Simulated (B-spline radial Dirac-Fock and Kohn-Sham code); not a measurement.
**Compton profile of Cm³²⁺**

System: the Cm³²⁺ ion, configuration [Kr] 4d10 4f14 5s2 5p2.

Calculated with a radial finite-basis atomic code, using the impulse approximation on Dirac-Fock densities. pz is in atomic units of momentum; subshell profiles are per electron, for a selection of subshells; open shells are spread over both j values by their weights.

```
 pz   J total  J 1s1/2   J 3d5/2   J 4d3/2   J 5p3/2
  0     3.100  0.00693    0.0238    0.0538     0.131
0.3     3.092  0.00693    0.0238    0.0538     0.131
0.4     3.086  0.00693    0.0238    0.0538     0.131
0.5     3.078  0.00693    0.0238    0.0538     0.131
0.6     3.068  0.00693    0.0238    0.0538     0.131
0.8     3.044  0.00693    0.0238    0.0538     0.130
  1     3.013  0.00693    0.0238    0.0538     0.129
1.2     2.977  0.00693    0.0238    0.0538     0.127
1.4     2.936  0.00693    0.0238    0.0537     0.124
1.6     2.892  0.00693    0.0238    0.0537     0.121
1.8     2.845  0.00693    0.0238    0.0537     0.116
  2     2.796  0.00693    0.0238    0.0537     0.110
2.5     2.670  0.00692    0.0238    0.0536    0.0905
  3     2.547  0.00692    0.0238    0.0533    0.0688
  4     2.330  0.00691    0.0238    0.0518    0.0326
  5     2.135  0.00689    0.0238    0.0485    0.0173
  7     1.709  0.00685    0.0236    0.0361    0.0145
 10     1.106  0.00677    0.0224    0.0152   0.00480
 15    0.5679  0.00657    0.0175   0.00282   0.00173
 20    0.3264  0.00631    0.0112   0.00227  0.000938
 30    0.1330  0.00564   0.00332   0.00119  0.000130
 40   0.06482  0.00487  0.000863  0.000370  0.000115
 60   0.02158  0.00337  7.05e-05  3.54e-05  4.10e-05
100  0.005273  0.00143  1.47e-06    < 1e-6  3.29e-06
```

J(0) = 3.100. The 5s1/2 subshell gives the largest part, 12 %.

Mean momentum ⟨p⟩ by subshell (a.u.): 1s1/2 121, 2s1/2 43.0, 2p1/2 55.6, 2p3/2 43.5, 3s1/2 21.2, 3p1/2 25.2, 3p3/2 21.6, 3d3/2 25.9, 3d5/2 24.8, 4s1/2 11.5, 4p1/2 12.9, 4p3/2 11.5, 4d3/2 13.0, 4d5/2 12.6, 4f5/2 13.9, 4f7/2 13.7, 5s1/2 6.67, 5p1/2 7.26, 5p3/2 6.71.
